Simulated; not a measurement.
Starting geometry of a relaxation: BFH (intended: SMILES [BH]F), positions of B1 and F2 exchanged.

```xyz
3

B      1.0911    -0.1959    -0.0028
F     -0.0581     0.4254     0.0284
H     -1.0330    -0.2295    -0.0255
```
Charge 0, spin multiplicity 2.

Task: Where does a relaxation with frozen-core CCSD(T)/def2-TZVP, unrestricted take it?

Result: After 21 energy evaluations the energy has fallen by 232.5 kJ/mol and it ends as separated BF + H (closest contact F2···H3 4.1 Å). The end point (Cs): very flat minimum (lowest mode 4 cm⁻¹; its symmetry is not resolved).

Final geometry:
```xyz
3

B      1.9016    -0.0843     0.0126
F      0.9550     0.7652     0.0612
H     -2.8566    -0.6808    -0.0737
```

Another start of this set ends 203.1 kJ/mol lower at this level (the intended structure, SMILES [BH]F; Cs). At the end point <S²> of the reference = 0.75. Which piece holds the spin is not read from the run. Distances between the pieces and their soft modes are only loosely converged. Bonds are judged by distance (1.2 times the sum of covalent radii, 1.32 for bridging hydrogen, 1.5 where pieces are held stiffly; atoms across a flat four-ring of two O, N, S or halogen bridges, and doubly bridged s-block atoms, are not joined).

The first relaxation and Hessian took very roughly 9 core-minutes.
